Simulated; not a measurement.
Values are calculated unless marked as measured or tabulated.
The francium ion Fr3+, 84 electrons, occupied as [Hg] 6p3 7s1 (not the ground configuration).

Code: a radial shooting solver on a logarithmic mesh with Libxc functionals. Model: scalar-relativistic Kohn-Sham, r2SCAN, spin-unpolarised, spherical densities, finite nucleus; meta-GGA in the generalised Kohn-Sham scheme; Fermi nuclear charge, rms radius 5.6951 fm.

Energy parts (hartree):
part                       energy
total                 -24248.4560
kinetic                27895.4575
electron-nucleus      -60789.5675
Hartree                 9072.8524
exchange-correlation    -427.1984

Orbitals (lengths in bohr, moments of r in powers of bohr; r(90%) holds 90 % of the orbital's charge):
orbital  occ.  eigenvalue (hartree)  r(90%)   <1/r>      <r>
1s          2             -3728.641  0.0273   111.3  0.01480
2s          2             -684.3616  0.0970   26.23  0.06221
2p          6             -578.7999  0.0935   22.50  0.05719
3s          2             -170.2204   0.235   9.713   0.1604
3p          6             -140.3513   0.245   8.648   0.1634
3d         10             -112.0801   0.230   8.063   0.1484
4s          2             -42.39151   0.501   4.206   0.3501
4p          6             -32.57603   0.541   3.751   0.3747
4d         10             -21.87159   0.580   3.381   0.3912
4f         14             -10.27276   0.621   3.018   0.3972
5s          2              -9.48040    1.06   1.833   0.7518
5p          6              -6.58409    1.21   1.586   0.8476
5d         10              -3.34789    1.51   1.279    1.027
6s          2              -2.16174    2.40  0.7701    1.694
6p          3              -1.47051    2.91  0.6299    2.037
7s          1              -0.75568    5.10  0.3478    3.661

The highest occupied level is 7s at -20.563 eV. Summed over all electrons, <r^2> = 59.40 bohr^2, which gives a Langevin (diamagnetic) susceptibility term of -47 x 10^-6 cm^3/mol.

Timing: the run behind this needed 0.18 s of wall time on one thread (processor not recorded).
